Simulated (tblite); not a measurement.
Q: What does the GFN2-xTB structure of InChI=1S/C7H7NO2/c1-6-3-2-4-7(5-6)8(9)10/h2-5H,1H3 look like in three dimensions?

A: 
Z-matrix in Å and degrees, rows numbered from 1:
```
C 
C   1  1.4960
C   2  1.3937  1  120.38
C   3  1.3847  2  121.34  1  -179.40
C   4  1.3825  3  120.17  2     0.03
C   5  1.3886  4  118.62  3    -0.10
N   6  1.4412  5  119.41  4  -179.94
O   7  1.2131  6  117.76  5   179.61
O   7  1.2129  6  117.73  5    -0.41
C   2  1.3857  1  121.09  3  -179.50
H   1  1.0895  2  110.02  3    66.65
H   1  1.0863  2  111.09  3  -173.13
H   1  1.0884  2  110.49  3   -52.16
H   3  1.0802  2  119.03  1     0.57
H   4  1.0790  3  119.98  2  -179.93
H   5  1.0786  4  121.84  3   180.00
H  10  1.0797  2  121.14  1    -0.59
```

The 10 heavy atoms lie in one plane (0.005 Å rms). N7 (nitro nitrogen) is planar (angles 124.5°, 117.8° and 117.7°, sum 360.0°, 0.00 Å off the plane of its three neighbours). The 6-membered ring C2–C3–C4–C5–C6–C10 has internal angles of 118.5° to 121.5° (sum 720°, against 720° for a flat polygon); it is planar, 0.00 Å rms from its mean plane, widest ring torsion 0°. The C–C distances run from 1.383 Å (C4–C5, aromatic) to 1.496 Å (C1–C2, drawn single), a spread of 0.113 Å.

The geometry is computed with GFN2-xTB (gas phase).

Point group: near Cs, missed by 0.25 Å at most; the miss may be what the optimiser left on a soft mode. Its lowest GFN2-xTB frequency is 14 cm⁻¹, too small to tell a flat minimum from a shallow saddle.

Timing: the GFN2-xTB harmonic vibrations run behind this (17 atoms in its input) took 0.5 s of wall time on one thread of AMD EPYC 9R45, with a peak memory of 0.18 GiB. The host was shared with other jobs, which can slow a run.
